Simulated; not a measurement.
A geometry optimisation was started from the structure below. Ga2(mu-H)2H4 (intended: digallane, with two bridging and four terminal H; force-field geometry), bond Ga2-H8 stretched by 1.4 A.

```xyz
8

Ga     1.4041    -0.0305     0.1534
Ga    -1.2384     0.0357     0.1616
H      0.0666     1.2628     0.1690
H      2.1611     0.0082     1.5060
H      2.1060     0.0023    -1.2290
H      0.0832    -1.2530     0.1769
H     -1.9864     0.0081     1.5189
H     -2.5965    -0.0337    -2.4566
```
Charge 0, spin multiplicity 1.

Task: What does the optimisation end at, by PBE/def2-TZVP, restricted?

Result: After 11 energy evaluations the energy has fallen by 296.3 kJ/mol and the molecule returns to the intended doubly bridged structure. Against the start: the stretched bond Ga2–H8 closes again (2.95 → 1.56 Å), and the two slightly uneven bridges become symmetric, with Ga1–H3 (1.86 → 1.76 Å) and Ga2–H6 (1.85 → 1.76 Å) shortening. The end point (D2h): minimum.

Final geometry:
Bonds (Å): Ga1–Ga2 2.609, Ga1–H3 1.764, Ga1–H4 1.562, Ga1–H5 1.562, Ga1–H6 1.764, Ga2–H3 1.764, Ga2–H6 1.764, Ga2–H7 1.562, Ga2–H8 1.562; angles (°): Ga2–Ga1–H3 42.3, Ga2–Ga1–H4 114.6, Ga2–Ga1–H5 114.6, Ga2–Ga1–H6 42.3, H3–Ga1–H4 107.9, H3–Ga1–H5 107.9, H3–Ga1–H6 84.6, H4–Ga1–H5 130.8, H4–Ga1–H6 107.9, H5–Ga1–H6 107.9, Ga1–Ga2–H3 42.3, Ga1–Ga2–H6 42.3, Ga1–Ga2–H7 114.6, Ga1–Ga2–H8 114.6, H3–Ga2–H6 84.6, H3–Ga2–H7 107.9, H3–Ga2–H8 107.9, H6–Ga2–H7 107.9, H6–Ga2–H8 107.9, H7–Ga2–H8 130.8, Ga1–H3–Ga2 95.4, Ga1–H6–Ga2 95.4.

Bonds are judged by distance (1.2 times the sum of covalent radii, 1.32 for bridging hydrogen, 1.5 where pieces are held stiffly; atoms across a flat four-ring of two O, N, S or halogen bridges, and doubly bridged s-block atoms, are not joined).
